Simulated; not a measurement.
## Molecular dynamics of C₃H₇ClSi

The input (input.yaml):

```yaml
crystal:
  periodic: [false, false, false]
  atoms:
    - { symbol: C, position_ang: [-1.442541, -0.584712, 0.428012] }
    - { symbol: C, position_ang: [-0.221593, 0.315743, 0.386174] }
    - { symbol: Si, position_ang: [1.604797, -0.310363, 0.240925] }
    - { symbol: C, position_ang: [0.430728, 0.591927, -0.963219] }
    - { symbol: Cl, position_ang: [0.696346, 2.375678, -1.438472] }
    - { symbol: H, position_ang: [-1.64728, -0.914327, 1.453081] }
    - { symbol: H, position_ang: [-1.302408, -1.481758, -0.188243] }
    - { symbol: H, position_ang: [-2.32867, -0.052973, 0.052769] }
    - { symbol: H, position_ang: [-0.291251, 1.199439, 1.024294] }
    - { symbol: H, position_ang: [2.675736, 0.494636, 0.891519] }
    - { symbol: H, position_ang: [1.880052, -1.754585, -0.028526] }
    - { symbol: H, position_ang: [0.023086, 0.066093, -1.824515] }
basis:
  gaussian: { orbitals: "6-31G" }
hamiltonian:
  xc: r2scan
md:
  timestep: 0.25
  n_steps: 250
  ensemble: nvt_nose_hoover
  temperature: 300.0
  initial_velocities: maxwell_boltzmann
  seed: 800495
  nose_hoover: { tau: 1.0, chain_length: 1 }
```

Run as:

```bash
$ dft run input.yaml --threads 2 --pin off --max-ram 3072MiB --backend cpu --events-out ev --progress --plain --runs-dir out
```

It starts from a relaxed structure.

Output, in part (one step line in 5, the closing report, with atoms numbered from 0):

```
md step     0: t =     0.00 fs  T =   300.0 K  F+E_penalty+E_count = -23617.64919325 eV  E_kin = 0.387780 eV  conserved = -23617.26141326 eV  (25 SCF iters)
md step     5: t =     1.25 fs  T =   269.4 K  F+E_penalty+E_count = -23617.59706456 eV  E_kin = 0.348224 eV  conserved = -23617.26120400 eV  (23 SCF iters)
md step    10: t =     2.50 fs  T =   279.4 K  F+E_penalty+E_count = -23617.50137974 eV  E_kin = 0.361189 eV  conserved = -23617.26089968 eV  (22 SCF iters)
md step    15: t =     3.75 fs  T =   373.6 K  F+E_penalty+E_count = -23617.44331295 eV  E_kin = 0.482930 eV  conserved = -23617.26094790 eV  (23 SCF iters)
md step    20: t =     5.00 fs  T =   298.3 K  F+E_penalty+E_count = -23617.40861989 eV  E_kin = 0.385642 eV  conserved = -23617.26116036 eV  (26 SCF iters)
md step    25: t =     6.25 fs  T =   211.4 K  F+E_penalty+E_count = -23617.34488257 eV  E_kin = 0.273201 eV  conserved = -23617.26116792 eV  (23 SCF iters)
md step    30: t =     7.50 fs  T =   284.6 K  F+E_penalty+E_count = -23617.23938451 eV  E_kin = 0.367811 eV  conserved = -23617.26088766 eV  (23 SCF iters)
md step    35: t =     8.75 fs  T =   441.5 K  F+E_penalty+E_count = -23617.12221065 eV  E_kin = 0.570655 eV  conserved = -23617.26049026 eV  (23 SCF iters)
md step    40: t =    10.00 fs  T =   289.1 K  F+E_penalty+E_count = -23617.11457859 eV  E_kin = 0.373635 eV  conserved = -23617.26072070 eV  (23 SCF iters)
md step    45: t =    11.25 fs  T =   223.3 K  F+E_penalty+E_count = -23617.16766282 eV  E_kin = 0.288585 eV  conserved = -23617.26111397 eV  (30 SCF iters)
md step    50: t =    12.50 fs  T =   296.2 K  F+E_penalty+E_count = -23617.17634812 eV  E_kin = 0.382836 eV  conserved = -23617.26107648 eV  (30 SCF iters)
md step    55: t =    13.75 fs  T =   354.9 K  F+E_penalty+E_count = -23617.12519157 eV  E_kin = 0.458802 eV  conserved = -23617.26068974 eV  (30 SCF iters)
md step    60: t =    15.00 fs  T =   298.8 K  F+E_penalty+E_count = -23617.11500888 eV  E_kin = 0.386230 eV  conserved = -23617.26059044 eV  (22 SCF iters)
md step    65: t =    16.25 fs  T =   294.4 K  F+E_penalty+E_count = -23617.18608677 eV  E_kin = 0.380503 eV  conserved = -23617.26090368 eV  (30 SCF iters)
md step    70: t =    17.50 fs  T =   294.2 K  F+E_penalty+E_count = -23617.24257332 eV  E_kin = 0.380219 eV  conserved = -23617.26116363 eV  (29 SCF iters)
md step    75: t =    18.75 fs  T =   260.7 K  F+E_penalty+E_count = -23617.21654906 eV  E_kin = 0.336954 eV  conserved = -23617.26099121 eV  (30 SCF iters)
md step    80: t =    20.00 fs  T =   309.0 K  F+E_penalty+E_count = -23617.17521960 eV  E_kin = 0.399429 eV  conserved = -23617.26061489 eV  (23 SCF iters)
md step    85: t =    21.25 fs  T =   389.9 K  F+E_penalty+E_count = -23617.22425084 eV  E_kin = 0.503995 eV  conserved = -23617.26085385 eV  (30 SCF iters)
md step    90: t =    22.50 fs  T =   255.4 K  F+E_penalty+E_count = -23617.28275034 eV  E_kin = 0.330084 eV  conserved = -23617.26123725 eV  (30 SCF iters)
md step    95: t =    23.75 fs  T =   202.0 K  F+E_penalty+E_count = -23617.27081863 eV  E_kin = 0.261160 eV  conserved = -23617.26116377 eV  (23 SCF iters)
md step   100: t =    25.00 fs  T =   343.0 K  F+E_penalty+E_count = -23617.22703176 eV  E_kin = 0.443406 eV  conserved = -23617.26087817 eV  (23 SCF iters)
md step   105: t =    26.25 fs  T =   418.6 K  F+E_penalty+E_count = -23617.21327135 eV  E_kin = 0.541107 eV  conserved = -23617.26074462 eV  (23 SCF iters)
md step   110: t =    27.50 fs  T =   232.9 K  F+E_penalty+E_count = -23617.26672578 eV  E_kin = 0.300999 eV  conserved = -23617.26094221 eV  (22 SCF iters)
md step   115: t =    28.75 fs  T =   238.0 K  F+E_penalty+E_count = -23617.33547165 eV  E_kin = 0.307641 eV  conserved = -23617.26121876 eV  (29 SCF iters)
md step   120: t =    30.00 fs  T =   343.4 K  F+E_penalty+E_count = -23617.34740560 eV  E_kin = 0.443828 eV  conserved = -23617.26123865 eV  (29 SCF iters)
md step   125: t =    31.25 fs  T =   303.3 K  F+E_penalty+E_count = -23617.27609920 eV  E_kin = 0.392035 eV  conserved = -23617.26076206 eV  (26 SCF iters)
md step   130: t =    32.50 fs  T =   288.2 K  F+E_penalty+E_count = -23617.26943824 eV  E_kin = 0.372478 eV  conserved = -23617.26072198 eV  (22 SCF iters)
md step   135: t =    33.75 fs  T =   343.2 K  F+E_penalty+E_count = -23617.34075244 eV  E_kin = 0.443590 eV  conserved = -23617.26120749 eV  (28 SCF iters)
md step   140: t =    35.00 fs  T =   256.2 K  F+E_penalty+E_count = -23617.33885116 eV  E_kin = 0.331220 eV  conserved = -23617.26121560 eV  (29 SCF iters)
md step   145: t =    36.25 fs  T =   231.9 K  F+E_penalty+E_count = -23617.27731486 eV  E_kin = 0.299804 eV  conserved = -23617.26095548 eV  (23 SCF iters)
md step   150: t =    37.50 fs  T =   385.3 K  F+E_penalty+E_count = -23617.22776325 eV  E_kin = 0.498087 eV  conserved = -23617.26084434 eV  (23 SCF iters)
md step   155: t =    38.75 fs  T =   347.5 K  F+E_penalty+E_count = -23617.20330947 eV  E_kin = 0.449222 eV  conserved = -23617.26098118 eV  (29 SCF iters)
md step   160: t =    40.00 fs  T =   199.2 K  F+E_penalty+E_count = -23617.17646781 eV  E_kin = 0.257521 eV  conserved = -23617.26112930 eV  (23 SCF iters)
md step   165: t =    41.25 fs  T =   242.3 K  F+E_penalty+E_count = -23617.11956730 eV  E_kin = 0.313180 eV  conserved = -23617.26107226 eV  (29 SCF iters)
md step   170: t =    42.50 fs  T =   422.6 K  F+E_penalty+E_count = -23616.98964389 eV  E_kin = 0.546209 eV  conserved = -23617.26056171 eV  (29 SCF iters)
md step   175: t =    43.75 fs  T =   319.7 K  F+E_penalty+E_count = -23616.88810799 eV  E_kin = 0.413185 eV  conserved = -23617.26025577 eV  (23 SCF iters)
md step   180: t =    45.00 fs  T =   248.6 K  F+E_penalty+E_count = -23616.92983100 eV  E_kin = 0.321279 eV  conserved = -23617.26085161 eV  (29 SCF iters)
md step   185: t =    46.25 fs  T =   284.4 K  F+E_penalty+E_count = -23616.95184921 eV  E_kin = 0.367657 eV  conserved = -23617.26098324 eV  (29 SCF iters)
md step   190: t =    47.50 fs  T =   308.4 K  F+E_penalty+E_count = -23616.88635567 eV  E_kin = 0.398699 eV  conserved = -23617.26050057 eV  (29 SCF iters)
md step   195: t =    48.75 fs  T =   333.6 K  F+E_penalty+E_count = -23616.85401383 eV  E_kin = 0.431213 eV  conserved = -23617.26018777 eV  (23 SCF iters)
md step   200: t =    50.00 fs  T =   346.7 K  F+E_penalty+E_count = -23616.95788076 eV  E_kin = 0.448174 eV  conserved = -23617.26037519 eV  (23 SCF iters)
md step   205: t =    51.25 fs  T =   282.2 K  F+E_penalty+E_count = -23617.11845552 eV  E_kin = 0.364726 eV  conserved = -23617.26080842 eV  (29 SCF iters)
md step   210: t =    52.50 fs  T =   245.1 K  F+E_penalty+E_count = -23617.22026113 eV  E_kin = 0.316855 eV  conserved = -23617.26110861 eV  (29 SCF iters)
md step   215: t =    53.75 fs  T =   274.4 K  F+E_penalty+E_count = -23617.23319682 eV  E_kin = 0.354698 eV  conserved = -23617.26099926 eV  (29 SCF iters)
md step   220: t =    55.00 fs  T =   345.8 K  F+E_penalty+E_count = -23617.20712196 eV  E_kin = 0.446924 eV  conserved = -23617.26057171 eV  (22 SCF iters)
md step   225: t =    56.25 fs  T =   343.7 K  F+E_penalty+E_count = -23617.25749483 eV  E_kin = 0.444226 eV  conserved = -23617.26074167 eV  (23 SCF iters)
md step   230: t =    57.50 fs  T =   256.2 K  F+E_penalty+E_count = -23617.33220815 eV  E_kin = 0.331174 eV  conserved = -23617.26111498 eV  (23 SCF iters)
md step   235: t =    58.75 fs  T =   242.3 K  F+E_penalty+E_count = -23617.34592916 eV  E_kin = 0.313172 eV  conserved = -23617.26106946 eV  (23 SCF iters)
md step   240: t =    60.00 fs  T =   337.5 K  F+E_penalty+E_count = -23617.32095815 eV  E_kin = 0.436213 eV  conserved = -23617.26086119 eV  (23 SCF iters)
md step   245: t =    61.25 fs  T =   353.2 K  F+E_penalty+E_count = -23617.30494752 eV  E_kin = 0.456527 eV  conserved = -23617.26075330 eV  (23 SCF iters)
md step   250: t =    62.50 fs  T =   263.7 K  F+E_penalty+E_count = -23617.33396454 eV  E_kin = 0.340833 eV  conserved = -23617.26083535 eV  (26 SCF iters)
Total energy: -23617.33397406 eV, -867.9210151428 hartree
Atom 0 at    -1.415183    -0.738680     0.476289 Å, force     0.955264    -0.195551    -0.782783 eV/Å
Atom 1 at    -0.279880     0.349088     0.434144 Å, force    -0.219962    -0.170310     0.120901 eV/Å
Atom 2 at     1.558134    -0.290642     0.219456 Å, force     0.116535     0.941263     0.883649 eV/Å
Atom 3 at     0.410572     0.630049    -0.943715 Å, force    -1.217681     0.215942     0.453405 eV/Å
Atom 4 at     0.762883     2.400327    -1.470127 Å, force    -0.140974    -0.372867     0.234690 eV/Å
Atom 5 at    -1.405515    -1.226791     1.473762 Å, force    -0.058568     0.186888    -0.446451 eV/Å
Atom 6 at    -1.232450    -1.560119    -0.316395 Å, force    -0.402077     1.210180     1.091518 eV/Å
Atom 7 at    -2.396324    -0.251684     0.323608 Å, force     0.192113    -0.329708    -0.140206 eV/Å
Atom 8 at    -0.538641     1.211417     1.088973 Å, force     0.622536    -0.459498    -0.462082 eV/Å
Atom 9 at     2.655459     0.574361     0.850423 Å, force    -0.366207    -0.616631    -0.324403 eV/Å
Atom 10 at     1.624178    -1.750714     0.023060 Å, force     0.331696    -0.329841    -0.004583 eV/Å
Atom 11 at    -0.128603     0.126776    -1.730864 Å, force     0.187325    -0.079868    -0.623653 eV/Å
Dipole moment:    -0.112368    -0.518993     0.257072 e Å
```

All steps were run. The conserved energy stayed within 0.11 meV per atom of its start (net change 0.048 meV per atom), so the integration is sound. A run of 0.062 ps of so small a system gives no equilibrium averages. Limits of this set-up: no polarisation functions.

The same pairs are bonded in the first frame and the last. Pairs count as bonded within 1.25 times the sum of covalent radii (0.12 Å more for H–H).

Last frame:

```xyz
12
Properties=species:S:1:pos:R:3
C -1.415 -0.739 0.476
C -0.280 0.349 0.434
Si 1.558 -0.291 0.220
C 0.411 0.630 -0.944
Cl 0.763 2.400 -1.470
H -1.405 -1.227 1.474
H -1.232 -1.560 -0.316
H -2.396 -0.252 0.324
H -0.539 1.211 1.089
H 2.655 0.574 0.850
H 1.624 -1.751 0.023
H -0.129 0.127 -1.731
```

The run took 25 min on 2 threads of Arm Neoverse N1, with other jobs on the host, peak memory 0.15 GiB.
